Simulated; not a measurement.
Task: All-electron atom: Fr LXXI in [Ne] 3s2 3p5. Calculated with a radial shooting solver on a logarithmic mesh with Libxc functionals: scalar-relativistic Kohn-Sham, PBE, spin-unpolarised, spherical densities, point nucleus. Some entries of the table are withheld. Estimate them.

| orbital | occ. | eigenvalue (hartree) | <1/r> (bohr^-1) | <r^2> (bohr^2) |
|---|---|---|---|---|
| 1s | 2 | (1) | 111.7 | 0.0003049 |
| 2s | 2 | -894.7192 | 26.49 | 0.004510 |
| 2p | 6 | (2) | 22.70 | 0.003907 |
| 3s | 2 | -353.6961 | 10.49 | 0.02592 |
| 3p | 5 | (3) | 9.412 | 0.02635 |
| 3d | 0 | -300.6673 | 8.794 | 0.02074 |
| 4s | 0 | -186.1664 | 5.473 | 0.09064 |

Result: 
(1) 1s eigenvalue (hartree): -3946.711
(2) 2p eigenvalue (hartree): -789.8830
(3) 3p eigenvalue (hartree): -323.3780

Cost: the calculation behind this needed 0.08 s of wall time on one thread (processor not recorded).
